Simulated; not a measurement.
The numbers below are computed, except where a source is named.
These are the eigenvalues of the occupied orbitals of an atom or ion with whole-number occupations (eV). Code: a radial shooting solver on a logarithmic mesh with Libxc functionals. Model: Dirac Kohn-Sham, PW91, spin-unpolarised, spherical densities, finite nucleus; Fermi nuclear charge, rms radius of each element as measured or else 0.836 A^(1/3) + 0.57 fm.

1s1/2: -157149.8
2s1/2: -30845.93
2p1/2: -29937.99
2p3/2: -22744.89
3s1/2: -8093.215
3p1/2: -7662.040
3p3/2: -5952.657
3d3/2: -5275.651
3d5/2: -4958.111
4s1/2: -2218.196
4p1/2: -2013.498
4p3/2: -1541.368
4d3/2: -1219.830
4d5/2: -1138.141
4f5/2: -714.5348
4f7/2: -691.3241
5s1/2: -539.1269
5p1/2: -452.0704
5p3/2: -325.5224
5d3/2: -198.3783
5d5/2: -179.9033
6s1/2: -95.4145
6p1/2: -68.1995
6p3/2: -47.4076
5f5/2: -37.6081
5f7/2: -34.6104
7s1/2: -20.3539

Which element is it, and in what charge state? The configuration may be excited. Open shells, if any, fill j = l - 1/2 first.

Answer. Z = 104, rutherfordium, charge +2: Rf2+ in [Rn] 5f14 7s2. The list shows which subshells hold electrons but not how many an open one holds; the 1s level, -5775.1 hartree, gives Z - s = 107.5 by -(Z - s)^2/2, which with screening and relativity narrows Z to a few neighbours, and the depths of the outer levels then fix element, charge and occupations together.

Cost: the calculation behind this took 0.17 s on one thread (processor not recorded).
